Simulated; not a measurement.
Results of a calculation; reference values are marked as such.
Fr LIII, 35 electrons, occupied as [Ar] 3d10 4s2 4p5. Code: a radial shooting solver on a logarithmic mesh with Libxc functionals. Model: scalar-relativistic Kohn-Sham, SCAN, spin-polarised, spherical densities, finite nucleus; open shells are filled with parallel spins first (spin-orbit coupling, left out, can overturn this in heavy ions); meta-GGA in the generalised Kohn-Sham scheme; Fermi nuclear charge, rms radius 5.6951 fm.

Normalised radial functions P(r) = r R(r), r in bohr:

```
   r/bohr * 3p down, o 4s up (the largest magnitude, 2.6, reaches the edge; | marks zero, & curves that meet)
 0.001179                             *  o
  0.00169                             *   o
 0.002403                             |*   o
 0.003444                             |*    o
 0.004897                             | *   o
 0.007019                             |   * o
  0.01006                             |    o*
  0.01431                             | o       *
   0.0205                          o  |             *
  0.02916                     o       |                *
  0.04179                   o         |               *
  0.05942                        o    |      *
  0.08517                  *          |      o
   0.1221   *                         |             o
   0.1736  *                          |  o
   0.2488            o *              |
   0.3538        o                *   |
   0.5071                     o       *
    0.721                            o*
    1.033                             &
```

3p down: eigenvalue -6465.5 eV, 1 radial node at r = 0.0691 bohr, <r> = 0.160 bohr, 90 % of the charge inside 0.239 bohr. 4s up: eigenvalue -3464.9 eV, 3 radial nodes at r = 0.0170, 0.0696, 0.184 bohr, <r> = 0.316 bohr, 90 % of the charge inside 0.447 bohr.

Cost: the run behind this took 0.19 s of wall time on one thread (processor not recorded).
